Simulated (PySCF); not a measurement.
One ligand Y is varied and pulled off as a radical: Cd(NH2)1–Y. Isolated molecules, 0 K electronic values unless said otherwise. One relaxed conformer stands for each flexible species; it need not be the lowest. Multiplicities are imposed; where one is given, others were not computed. Strings in code marks are SMILES.

These are PySCF with PBE-D3(BJ)/def2-TZVP // PBE-D3(BJ)/def2-SVP values and carry that method's errors. All candidates: neutral, multiplicity 1. 

```yaml
HOMO–LUMO gap: 4.17 eV
HOMO: -5.21 eV
LUMO: -1.04 eV
```

Which member has these values?
(A) [Cd(NH2)(CH3)]
(B) [Cd(NH2)(N(CH3)2)]
(C) [Cd(NH2)(Br)]
(D) [Cd(NH2)(Cl)]

A, [Cd(NH2)(CH3)]. The others give [Cd(NH2)(Cl)]: 3.86 eV, -6.21 eV, -2.35 eV; [Cd(NH2)(Br)]: 3.76 eV, -6.15 eV, -2.39 eV; [Cd(NH2)(N(CH3)2)]: 2.82 eV, -4.35 eV, -1.54 eV
